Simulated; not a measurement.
Values are calculated unless marked as measured or tabulated.
Ionisation of Bk+, [Rn] 5f9 7s1, to Bk2+, [Rn] 5f9, under several functionals. Scalar-relativistic Kohn-Sham, spin-unpolarised, spherical densities, finite nucleus; a radial shooting solver on a logarithmic mesh with Libxc functionals.

functional                                        E(Bk+) (hartree)  Exc (hartree)  IE (eV)  -e(HOMO) (eV)  <r> HOMO (bohr)  IE error (eV)
exchange-only r2SCAN                                   -32045.4553      -513.6083   10.894          8.269            3.791         -1.006
BLYP                                                   -32049.2116      -520.9523   12.288          9.293            3.622         +0.388
PW91                                                   -32050.3261      -522.0998   12.203          9.257            3.626         +0.303
XLYP                                                   -32050.6797      -522.4083   12.363          9.322            3.631         +0.463
LDA (Slater exchange, Perdew-Zunger correlation)       -32032.3711      -504.3145   12.421          9.541            3.584         +0.521
revPBE                                                 -32048.4714      -520.2783   12.018          9.088            3.648         +0.118
B86b exchange with PBE correlation                     -32049.7855      -521.5616   12.155          9.254            3.623         +0.255
Wu-Cohen GGA                                           -32046.0243      -517.8146   12.023          9.168            3.603         +0.123

NIST Atomic Spectra Database: 11.9 eV (semi-empirical). Closest: revPBE. The Delta-SCF values span 1.53 eV, the total energies 18.31 hartree. The highest occupied level is 7s. Spin polarisation and multiplet splitting are left out, so open shells lie too high by an amount that depends on their filling. Spin-orbit splitting is averaged out at the scalar-relativistic level.

Beside tabulated values, note that spin-unpolarised runs miss the spin-polarisation part of the exchange energy of open shells, and scalar-relativistic runs lack spin-orbit coupling.

Run times: 16 timed runs behind this needed 0.14 to 0.18 s of wall time each (median 0.16 s), on one thread (processor not recorded).
